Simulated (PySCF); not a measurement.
**Cm (curium, neutral) across methods**

[Rn] 5f6 6d2 7s2, one real determinant (an excited configuration). Computed with PySCF 2.14 in cc-pVDZ-X2C, with the spin-free X2C one-electron Hamiltonian (Gaussian nucleus).

```
method   E (hartree)  mean ε 7s α (eV)  mean ε 7s β (eV)  mean ε 6d α (eV)  Σ⟨r²⟩ (bohr²)    ⟨S²⟩
r2SCAN     -31227.23            -5.337            -4.185            -4.164          99.20  20.022
   LDA     -31210.22            -5.418            -4.487            -3.733          98.01  20.007
   PBE     -31228.25            -5.224            -4.218            -3.712          98.52  20.008
   UHF  -31218.75598            -6.841            -5.354            -7.620          101.0  20.027
  PBE0     -31227.37            -5.776            -4.732            -4.765          98.33  20.009
```

⟨L²⟩ = 24.06 against 42 for a pure I term, so this real determinant mixes terms. Spin-orbit coupling, absent here, splits the open shell strongly.
